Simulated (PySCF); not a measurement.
HCl4Si2, charge +1, singlet, at a GFN2-xTB geometry (a state made from the parent by changing its charge); CASCI(4,5)+NEVPT2/STO-3G (PySCF).

Here is a job for PySCF.
```python
from pyscf import gto, scf, mcscf, mrpt
import numpy

mol = gto.M(
    atom='''
Cl    1.88143990   -2.02007277   -0.39352026
Si    1.05641258   -0.25016683   -0.20056535
Cl    2.30046162    1.22281118    0.15883577
Si   -1.34139074   -0.00876887   -0.35851142
Cl   -2.11916911   -0.88681829    1.24606770
Cl   -1.72982048    1.93848480   -0.45675251
H    -1.66980816   -0.69978417   -1.60164724
''',
    basis='sto-3g',
    charge=1,
    verbose=4,
)

mf = scf.RHF(mol)
mf.kernel()
mc = mcscf.CASCI(mf, 5, 4)
mc.fix_spin_(ss=0.0)
mc.kernel()
occ = numpy.linalg.eigvalsh(mc.fcisolver.make_rdm1(mc.ci, mc.ncas, mc.nelecas))[::-1]
ss = mc.fcisolver.spin_square(mc.ci, mc.ncas, mc.nelecas)[0]
print('natural occupations', occ.round(4), ' <S^2>', round(ss, 4))
e2 = mrpt.NEVPT(mc).kernel()
print('E(NEVPT2) = %.10f' % (mc.e_tot + e2))
```

Problem. What does PySCF print? Leave out banner, timings and long lists.

Solution. 
```
PySCF version 2.14.0

[INPUT] verbose = 4
[INPUT] num. atoms = 7
[INPUT] num. electrons = 96
[INPUT] charge = 1
[INPUT] spin (= nelec alpha-beta = 2S) = 0
[INPUT] symmetry False subgroup None
[INPUT] Mole.unit = angstrom
[INPUT] Symbol           X                Y                Z      unit          X                Y                Z       unit  Magmom
[INPUT]  1 Cl     1.881439900000  -2.020072770000  -0.393520260000 AA    3.555406130829  -3.817384286992  -0.743645515868 Bohr   0.0
[INPUT]  2 Si     1.056412580000  -0.250166830000  -0.200565350000 AA    1.996330450745  -0.472746794151  -0.379013581578 Bohr   0.0
[INPUT]  3 Cl     2.300461620000   1.222811180000   0.158835770000 AA    4.347242421873   2.310778232256   0.300156104084 Bohr   0.0
[INPUT]  4 Si    -1.341390740000  -0.008768870000  -0.358511420000 AA   -2.534861124628  -0.016570762722  -0.677488396329 Bohr   0.0
[INPUT]  5 Cl    -2.119169110000  -0.886818290000   1.246067700000 AA   -4.004649229538  -1.675843690355   2.354726685667 Bohr   0.0
[INPUT]  6 Cl    -1.729820480000   1.938484800000  -0.456752510000 AA   -3.268886951864   3.663205368632  -0.863137150608 Bohr   0.0
[INPUT]  7 H     -1.669808160000  -0.699784170000  -1.601647240000 AA   -3.155480102964  -1.322400427606  -3.026674631766 Bohr   0.0

nuclear repulsion = 674.847592658953
number of shells = 31
number of NR pGTOs = 165
number of NR cGTOs = 55
basis = sto-3g
ecp = {}

******** <class 'pyscf.scf.hf.RHF'> ********
method = RHF
initial guess = minao
damping factor = 0
level_shift factor = 0
DIIS = <class 'pyscf.scf.diis.CDIIS'>
diis_start_cycle = 1
diis_space = 8
diis_damp = 0
SCF conv_tol = 1e-09
SCF conv_tol_grad = None
SCF max_cycles = 50
direct_scf = True
direct_scf_tol = 1e-13
Set gradient conv threshold to 3.16228e-05
Initial guess from minao.
init E= -2389.60098839664
  HOMO = -0.38089276175714  LUMO = -0.0302897539780214  gap/eV = 9.54039
cycle= 1 E= -2389.88233318849  delta_E= -0.281  |g|= 0.562  |ddm|= 3.32
  HOMO = -0.582581573693191  LUMO = -0.25046007864512  gap/eV = 9.03749
cycle= 2 E= -2390.04261331175  delta_E= -0.16  |g|= 0.196  |ddm|= 1.72
  HOMO = -0.56925637377283  LUMO = -0.144244000641661  gap/eV = 11.56518
cycle= 3 E= -2390.06000338022  delta_E= -0.0174  |g|= 0.0274  |ddm|= 0.406
  HOMO = -0.573434007297803  LUMO = -0.139810385826338  gap/eV = 11.79950
cycle= 4 E= -2390.06073048931  delta_E= -0.000727  |g|= 0.0055  |ddm|= 0.111
  HOMO = -0.573677632859871  LUMO = -0.139154760295658  gap/eV = 11.82397
cycle= 5 E= -2390.06076435246  delta_E= -3.39e-05  |g|= 0.00166  |ddm|= 0.0228
  HOMO = -0.573708433311341  LUMO = -0.139624886145941  gap/eV = 11.81201
cycle= 6 E= -2390.06076769939  delta_E= -3.35e-06  |g|= 0.000429  |ddm|= 0.00735
  HOMO = -0.573700717990202  LUMO = -0.139552929013406  gap/eV = 11.81376
cycle= 7 E= -2390.06076793044  delta_E= -2.31e-07  |g|= 7.83e-05  |ddm|= 0.00199
  HOMO = -0.573696628070117  LUMO = -0.139562018202357  gap/eV = 11.81340
cycle= 8 E= -2390.06076793859  delta_E= -8.16e-09  |g|= 1.32e-05  |ddm|= 0.000389
  HOMO = -0.573695321190991  LUMO = -0.139560416899906  gap/eV = 11.81341
cycle= 9 E= -2390.06076793877  delta_E= -1.81e-10  |g|= 2.07e-06  |ddm|= 6.13e-05
  HOMO = -0.57369513663836  LUMO = -0.139560569783896  gap/eV = 11.81340
Extra cycle  E= -2390.06076793879  delta_E= -1.73e-11  |g|= 8.83e-07  |ddm|= 7.24e-06
converged SCF energy = -2390.06076793879

******** <class 'pyscf.mcscf.casci.CASCI'> ********
CAS (2e+2e, 5o), ncore = 46, nvir = 4
natorb = False
canonicalization = True
sorting_mo_energy = False
******** <class 'pyscf.fci.addons.SpinPenaltyFCISolver'> ********
max. cycles = 200
conv_tol = 1e-08
davidson only = True
linear dependence = 1e-12
level shift = 0.001
max iter space = 12
nroots = 1
pspace_size = 400
spin = None
Density matrix diagonal elements [1.99950496e+00 1.99628493e+00 5.91884487e-04 2.76584785e-03
 8.52370371e-04]
CASCI converged
CASCI E = -2390.06237785015  E(CI) = -3.90208014234850  S^2 = 0.0000000
natural occupations [1.9995e+00 1.9963e+00 2.9000e-03 8.0000e-04 5.0000e-04]  <S^2> 0.0

******** <class 'pyscf.mrpt.nevpt2.NEVPT'> ********
NEVPT2 (2e+2e, 5o), ncore = 46, nvir = 4
root = 0
Natural occ [1.99950524e+00 1.99629665e+00 2.90896825e-03 7.79558748e-04
 5.09589014e-04]
Natural orbital (expansion on meta-Lowdin AOs) in CAS space
               #1        #2        #3        #4        #5
0 Cl 1s          0.00000  -0.00001  -0.00025   0.00007  -0.00004
0 Cl 2s          0.00007  -0.00158   0.00451  -0.00126   0.00065
0 Cl 3s          0.00141  -0.02626  -0.09355   0.03934  -0.01557
0 Cl 2px        -0.00013   0.00313  -0.00330   0.00242  -0.00099
0 Cl 2py         0.00006  -0.00143   0.00682  -0.00096   0.00022
0 Cl 2pz         0.00000   0.00009   0.00035   0.00042   0.00429
0 Cl 3px         0.01517  -0.33223   0.14883  -0.10477   0.05089
0 Cl 3py        -0.00530   0.11440  -0.31784   0.03773   0.00316
0 Cl 3pz        -0.00006  -0.01624  -0.00789  -0.02595  -0.26941
1 Si 1s          0.00000  -0.00031   0.00109   0.00039   0.00008
1 Si 2s          0.00006  -0.00124  -0.00543  -0.00200  -0.00048
1 Si 3s          0.00507  -0.24644   0.51685   0.18816   0.03497
1 Si 2px         0.00009  -0.00501   0.00214  -0.00542   0.00193
1 Si 2py        -0.00004   0.00064   0.00185  -0.01128   0.00361
1 Si 2pz        -0.00005  -0.00038   0.00142  -0.00332  -0.01446
1 Si 3px        -0.00828   0.34859   0.00600   0.19697  -0.09381
1 Si 3py         0.00061  -0.04867  -0.07239   0.43461  -0.19327
1 Si 3pz        -0.00088   0.02689  -0.08763   0.15695   0.87816
2 Cl 1s          0.00000  -0.00001  -0.00018  -0.00030   0.00001
2 Cl 2s          0.00001  -0.00152   0.00337   0.00527  -0.00010
2 Cl 3s          0.00044  -0.02577  -0.06378  -0.12883   0.00376
2 Cl 2px        -0.00003   0.00329  -0.00344  -0.00585  -0.00023
2 Cl 2py         0.00001   0.00047  -0.00442  -0.00598  -0.00066
2 Cl 2pz         0.00002   0.00040  -0.00143  -0.00122   0.00424
2 Cl 3px         0.00329  -0.34166   0.16247   0.25348   0.01743
2 Cl 3py        -0.00084  -0.01421   0.20998   0.25907   0.04266
2 Cl 3pz        -0.00180  -0.03671   0.07651   0.04589  -0.26765
3 Si 1s         -0.00000   0.00005  -0.00089   0.00059  -0.00011
3 Si 2s          0.00022  -0.00098   0.00507  -0.00327   0.00078
3 Si 3s          0.00507  -0.00847  -0.40078   0.25700  -0.04273
3 Si 2px        -0.00043   0.00104   0.01059   0.00754   0.00080
3 Si 2py        -0.00190   0.00007   0.00172  -0.00983   0.00141
3 Si 2pz         0.00171   0.00034   0.00300  -0.00205   0.00031
3 Si 3px         0.01114  -0.18666  -0.41995  -0.32496  -0.04289
3 Si 3py         0.04248  -0.01482  -0.07834   0.40745  -0.07879
3 Si 3pz        -0.05336  -0.06527  -0.13924   0.07707   0.05644
4 Cl 1s          0.00006  -0.00003   0.00012  -0.00011  -0.00004
4 Cl 2s          0.00131  -0.00065  -0.00227   0.00184   0.00077
4 Cl 3s          0.04880  -0.02295   0.04022  -0.04049  -0.01567
4 Cl 2px        -0.00049  -0.00339  -0.00324  -0.00023   0.00094
4 Cl 2py         0.00397  -0.00040  -0.00205   0.00321   0.00027
4 Cl 2pz        -0.00084  -0.00091   0.00239  -0.00220  -0.00094
4 Cl 3px         0.09716   0.45763   0.17408   0.02152  -0.05615
4 Cl 3py        -0.59132   0.05008   0.09807  -0.14267  -0.01967
4 Cl 3pz         0.07792   0.13131  -0.11019   0.09029   0.05593
5 Cl 1s         -0.00004  -0.00003   0.00016  -0.00032   0.00005
5 Cl 2s         -0.00083  -0.00064  -0.00287   0.00554  -0.00090
5 Cl 3s         -0.03297  -0.02259   0.05619  -0.13415   0.02125
5 Cl 2px         0.00179  -0.00348  -0.00281   0.00102  -0.00067
5 Cl 2py         0.00167   0.00002   0.00456  -0.00901   0.00140
5 Cl 2pz        -0.00447  -0.00118  -0.00092   0.00090   0.00022
5 Cl 3px        -0.28735   0.47859   0.15148  -0.03434   0.03488
5 Cl 3py        -0.22142   0.00802  -0.21261   0.38981  -0.06253
5 Cl 3pz         0.70115   0.16138   0.04982  -0.04027  -0.01627
6 H 1s           0.05403   0.21552   0.13102  -0.00625   0.07857
<CAS-nat-orb|mo-hf>  47     47       0.99997757
<CAS-nat-orb|mo-hf>  48     48       0.99997463
<CAS-nat-orb|mo-hf>  49     50       0.96535351
<CAS-nat-orb|mo-hf>  50     51       0.97650343
<CAS-nat-orb|mo-hf>  51     49       0.98052210
Sr    (-1)',   E = -0.00080640839646
Si    (+1)',   E = -0.00370450785212
Sijrs (0)  ,   E = -0.02718952467391
Sijr  (+1) ,   E = -0.03463435012628
Srsi  (-1) ,   E = -0.00433686121340
Srs   (-2) ,   E = -0.00054273631335
Sij   (+2) ,   E = -0.02015726812782
Sir   (0)' ,   E = -0.00684743987719
Nevpt2 Energy = -0.098219096580513
E(NEVPT2) = -2390.1605969467
```
